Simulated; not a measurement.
Values are calculated unless marked as measured or tabulated.
Q: These are the eigenvalues of the occupied orbitals of an atom or ion with whole-number occupations (eV). Level of theory: scalar-relativistic Kohn-Sham, PBE, spin-polarised, spherical densities, finite nucleus; Fermi nuclear charge, rms radius of each element as measured or else 0.836 A^(1/3) + 0.57 fm (a radial shooting solver on a logarithmic mesh with Libxc functionals).

| orbital | eigenvalue |
|---|---|
| 1s up | -138993.8 |
| 1s down | -138993.8 |
| 2s up | -26754.49 |
| 2s down | -26754.47 |
| 2p up | -21609.51 |
| 2p down | -21609.49 |
| 3s up | -6915.046 |
| 3s down | -6914.645 |
| 3p up | -5510.476 |
| 3p down | -5510.048 |
| 3d up | -4425.356 |
| 3d down | -4425.018 |
| 4s up | -1838.846 |
| 4s down | -1838.588 |
| 4p up | -1381.322 |
| 4p down | -1381.109 |
| 4d up | -968.0219 |
| 4d down | -967.7823 |
| 4f up | -547.4301 |
| 4f down | -547.0462 |
| 5s up | -425.5161 |
| 5s down | -424.3138 |
| 5p up | -279.5027 |
| 5p down | -277.9647 |
| 5d up | -138.9823 |
| 5d down | -137.1863 |
| 6s up | -65.3752 |
| 6s down | -63.7575 |
| 6p up | -31.8248 |
| 6p down | -30.5755 |
| 5f up | -12.0288 |
| 5f down | -10.2723 |
| 7s up | -9.8234 |

Which element is it, and in what charge state? The configuration may be excited. Open shells, if any, are filled with parallel spins first.

A: Z = 99, einsteinium, charge +1: Es+ in [Rn] 5f11 7s1. The list shows which subshells hold electrons but not how many an open one holds; the 1s level, -5107.9 hartree, gives Z - s = 101.1 by -(Z - s)^2/2, which with screening and relativity narrows Z to a few neighbours, and the depths of the outer levels then fix element, charge and occupations together.

Run time: the run behind this took 0.49 s on one thread of Arm Neoverse N1. The host was shared with other jobs, which can slow a run.
